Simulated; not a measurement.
Task: Coulomb parameter of the 5d shell of the tantalum ion Ta2+ in the model configuration [Xe] 4f14 5d2 6s1, as a second difference U = [E(n + 0.5) + E(n - 0.5) - 2 E(n)] / (0.5)^2 with all orbitals relaxed. "Bare": the charge of the atom changes with n. "Screened": the 6s shell takes up the change at fixed total charge, which measures U(5d,5d) + U(6s,6s) - 2 U(5d,6s). All-electron calculation, scalar-relativistic Kohn-Sham, PBEsol, spin-unpolarised, spherical densities, point nucleus. Program: a radial shooting solver on a logarithmic mesh with Libxc functionals. Estimate both.

Result: U(bare) = 10.532 eV, U(screened by 6s) = 0.772 eV, against the Slater integral F0(5d,5d) = 12.842 eV with frozen orbitals.

Time and hardware: 5 timed runs behind this took 0.22 to 0.23 s of wall time each (median 0.22 s), on one thread (processor not recorded).
